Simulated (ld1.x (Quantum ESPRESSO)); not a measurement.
Scattering properties, TM potential for Ra (Z = 88)

```json
{
 "Element": "radium (Ra)",
 "Generator": "ld1.x (Quantum ESPRESSO) 7.5",
 "Type": "norm-conserving Troullier–Martins (Kleinman–Bylander form)",
 "Functional": "LDA (PZ)",
 "Relativity": "scalar-relativistic",
 "Frozen core": "[Xe] 4f14 5d10 6s2",
 "Valence charge": "8",
 "Reference configuration": "6p6 6d0 7s2 7p0",
 "Partial waves": "7s (bound): rc 3.80 bohr; 6p (bound): rc 3.60 bohr; 6d (bound, empty): rc 4.20 bohr",
 "Local potential": "all-electron potential smoothed inside 4.15 bohr (lloc = -2)",
 "Core correction": "a·sin(br)/r model core inside 2.00 bohr"
}
```

The phase is arctan(r·u′/u) with u = r·R(r), unwrapped; energies in Ry, scanned from -3 to 5 Ry. A pole is an energy at which the radial function vanishes at the test radius. The pseudo phase is shifted by a multiple of π to meet the all-electron one at the reference energy, and phase errors are pseudo minus all-electron; the curves can meet again beyond the range given. Levels narrower than the energy grid can be missing from the lists of poles. Where the grid stepped over a known ghost or core level, its pole and its step of π were put in at the level’s energy.

Q: For each channel, where are the poles, and over which energies does the pseudopotential scatter like the atom?

A:

```tsv
channel	radius (bohr)	reference energy (Ry)	poles, all-electron	poles, pseudo	unbroken range about the reference energy with phases within 0.05 rad	phase error 1 Ry above the reference energy (rad)
s	4.56	-0.25	-2.59, 0.42, 3.52	0.33, 1.03, 3.52	-2.6 to 0.4	-1.668
p	4.56	-1.23	-1.20, 1.18, 4.56	-1.20, 1.38, 4.73	below -0.2	+0.039
d	4.56	-0.11	0.20, 2.50	0.20, 2.70	below 0.8	+0.062
```

Phases in the d channel:

| E (Ry) | all-electron | pseudo |
| --- | --- | --- |
| -3.00 | 1.441 | 1.441 |
| -2.76 | 1.435 | 1.436 |
| -2.52 | 1.429 | 1.429 |
| -2.28 | 1.421 | 1.421 |
| -2.04 | 1.412 | 1.412 |
| -1.80 | 1.400 | 1.401 |
| -1.56 | 1.386 | 1.386 |
| -1.32 | 1.368 | 1.368 |
| -1.08 | 1.342 | 1.342 |
| -0.84 | 1.301 | 1.302 |
| -0.60 | 1.226 | 1.227 |
| -0.36 | 1.014 | 1.016 |
| -0.12 | -0.565 | -0.565 |
| 0.12 | -1.495 | -1.493 |
| 0.36 | -1.673 | -1.667 |
| 0.60 | -1.798 | -1.784 |
| 0.84 | -1.990 | -1.945 |
| 1.08 | -2.607 | -2.372 |
| 1.32 | -3.997 | -3.688 |
| 1.56 | -4.421 | -4.326 |
| 1.80 | -4.561 | -4.512 |
| 2.04 | -4.632 | -4.598 |
| 2.28 | -4.679 | -4.651 |
| 2.52 | -4.715 | -4.689 |
| 2.76 | -4.748 | -4.719 |
| 3.00 | -4.780 | -4.747 |
| 3.24 | -4.819 | -4.777 |
| 3.48 | -4.873 | -4.811 |
| 3.72 | -4.970 | -4.857 |
| 3.96 | -5.224 | -4.935 |
| 4.20 | -6.429 | -5.117 |
| 4.44 | -7.419 | -5.926 |
| 4.68 | -7.630 | -7.307 |
| 4.92 | -7.715 | -7.602 |

The run behind this took 2 s (wall time) on one thread (processor not recorded).
